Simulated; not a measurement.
Species: Ca14+. Configuration: [He] 2s2 2p2.

Method: scalar-relativistic Kohn-Sham, PBEsol, spin-polarised, spherical densities, finite nucleus; open shells are filled with parallel spins first; Fermi nuclear charge, rms radius 3.4776 fm; computed with a radial shooting solver on a logarithmic mesh with Libxc functionals.

Energy parts (Ry):
part                       energy
total                 -1079.72287
kinetic                1089.16656
electron-nucleus      -2288.88416
Hartree                 160.10550
exchange-correlation    -40.11077

Orbitals (lengths in bohr, moments of r in powers of bohr; r(max) is where P^2 peaks):
| orbital | occ. | eigenvalue (Ry) | r(max) |
|---|---|---|---|
| 1s up | 1 | -336.4536 | 0.05028 |
| 1s down | 1 | -335.8296 | 0.05023 |
| 2s up | 1 | -67.19818 | 0.2836 |
| 2s down | 1 | -66.04590 | 0.2850 |
| 2p up | 2 | -63.03633 | 0.2271 |
| 2p down | 0 | -61.65401 | 0.2289 |

The highest occupied level is 2p up at -857.65 eV. Summed over all electrons, <r^2> = 0.4795 bohr^2, which gives a Langevin (diamagnetic) susceptibility term of -0.38 x 10^-6 cm^3/mol. Spin moment in Bohr magnetons: 2. The spin density at the nucleus is -1.636 e/bohr^3 (1s -8.253, 2s 6.617). The electron density at the nucleus is 6245 e/bohr^3 (large components only).

Run on one thread of a shared host, so times are rough (Intel(R) Xeon(R) Platinum 8559C): 0.06 s of CPU time, 0.06 s wall, 13 iterations on 2189 mesh points.
